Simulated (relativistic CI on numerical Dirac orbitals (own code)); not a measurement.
## Radial parameters of Pu XXXI

These numbers are calculated, not measured: Dirac-Coulomb-Breit CI, KLI orbitals optimised for each configuration, QED by a radiative potential, unscaled Slater integrals (own radial code, finite nucleus).

Slater integrals F^k, G^k are unscaled and averaged over j, outside the closed core [Kr] 4d10; ζ comes from projecting the Hamiltonian with its Breit term on Σ l·s of the shell.

- 4f¹⁴5s²5p²: F^2(5p,5p) = 163480, ζ(5p) = 436200 cm⁻¹; <r>(5p) = 0.6419, <r^2>(5p) = 0.4609 (bohr units).
- 4f¹⁴5s5p³: F^2(5p,5p) = 163520, G^1(5s,5p) = 209500, ζ(5p) = 434850 cm⁻¹; <r>(5s) = 0.5941, <r^2>(5s) = 0.3934, <r>(5p) = 0.6416, <r^2>(5p) = 0.4606 (bohr units).
- 4f¹⁴5s²5p5d: ζ(5p) = 437120, F^2(5p,5d) = 154420, G^1(5p,5d) = 192200, G^3(5p,5d) = 123010, ζ(5d) = 47366 cm⁻¹; <r>(5p) = 0.6418, <r^2>(5p) = 0.4609, <r>(5d) = 0.6947, <r^2>(5d) = 0.5423 (bohr units).

Averages of the first 10 configurations, taken without configuration mixing, which lowers the lowest level and can move excited configurations by several eV; other configurations of the list can lie among them:

```csv
Configuration,Parity,States,Average energy above the lowest level (eV)
4f¹⁴5s²5p²,even,15,108.2
4f¹⁴5s5p³,odd,40,234.4
4f¹⁴5s²5p5d,odd,60,258.5
4f¹⁴5p⁴,even,15,368.0
4f¹⁴5s²5d²,even,45,411.1
4f¹⁴5s5p²5d,even,300,381.8
4f¹⁴5s²5p5f,even,84,403.4
4f¹⁴5p²5d²,even,675,659.0
4f¹²5s²5p⁴,even,1365,682.1
4f¹⁴5s5p²5f,odd,420,527.2
```

Cost: the calculation behind this needed 2.1 s of wall time on one thread (processor not recorded).
